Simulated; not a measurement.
Reaction (formal loss of a carbene): `C[C](F)(F)[GeH3]` → `F[C]F` + `[CH3][GeH3]`

Calculated with an electronic-structure code (gas phase, PBE0-D4/def2-TZVP geometries, no zero-point term in ΔE). CCSD(T)/CBS is the MP2 limit (def2-TZVPP, def2-QZVPP) plus CCSD(T) − MP2 in def2-TZVPP, frozen cores. This one scheme is used for every species. For Ge outer-core shells are correlated without core-valence functions, which leaves a few kJ/mol of doubt a bond. Scalar relativity is left out up to krypton.

`C[C](F)(F)[GeH3]`:

Z-matrix (Å, degrees):
```
C
C 1 1.501
H 1 1.091 2 110.2
H 1 1.091 2 110.2 3 -120.4
H 1 1.093 2 109.2 3 119.8
F 2 1.372 1 108.9 3 -62.3
F 2 1.372 1 108.9 3 -177.3
Ge 2 2.003 1 116.2 3 60.2
H 8 1.535 2 108.5 1 59.5
H 8 1.535 2 108.5 1 -59.8
H 8 1.532 2 108.3 1 179.9
```

`F[C]F`:

```xyz
3

F    -0.936    0.206   -0.451
C     0.355    0.142   -0.364
F     0.581   -0.348    0.815
```

`[CH3][GeH3]`:

Cartesian coordinates in Å:
```
C 0.006 0.993 -0.294
Ge -0.005 -0.879 0.260
H -0.565 1.600 0.410
H 1.028 1.371 -0.331
H -0.440 1.097 -1.284
H 0.618 -1.028 1.660
H 0.804 -1.737 -0.729
H -1.446 -1.417 0.308
```

```tsv
species	CCSD(T)/CBS(def2) energy (Eh)
`C[C](F)(F)[GeH3]`	-2355.39581
`F[C]F`	-237.54028
`[CH3][GeH3]`	-2117.76728
```

Work out ΔE.

ΔE = (-237.54028) + (-2117.76728) − (-2355.39581) = 0.08825 Eh = +55.4 kcal/mol.

Largest T1 diagnostic among the species: 0.017.

The D4 term adds +3.0 kcal/mol with B3LYP and +1.6 kcal/mol with PBE0; it sums over pairs of atoms, weighted by their polarisabilities, and B3LYP, whose exchange is more repulsive, gets the larger term. From PBE to PBE0 (25 % exact exchange), in def2-TZVPP and without D4, ΔE moves by +2.2 kcal/mol.

B3LYP here is the variant with VWN-RPA as its local correlation; programs differ in this.

Wall times of runs on species here (3 to 11 atoms): PBE0-D4/def2-TZVPP single point (3 runs), 0.77 to 3.6 s each on 2 to 4 threads; CCSD(T)/def2-QZVPP single point, 17 s on one NVIDIA H100 GPU, with 2 threads; MP2/def2-QZVPP single point (2 runs), 18 to 29 s each on 2 to 4 threads; PBE0-D4/def2-TZVP vibrational analysis (2 runs), 4.8 to 84 s each on 2 threads. They ran on AMD EPYC 7R13 or Arm Neoverse V2 (where recorded). Some hosts and some GPUs were shared with other jobs. The program was a development build.
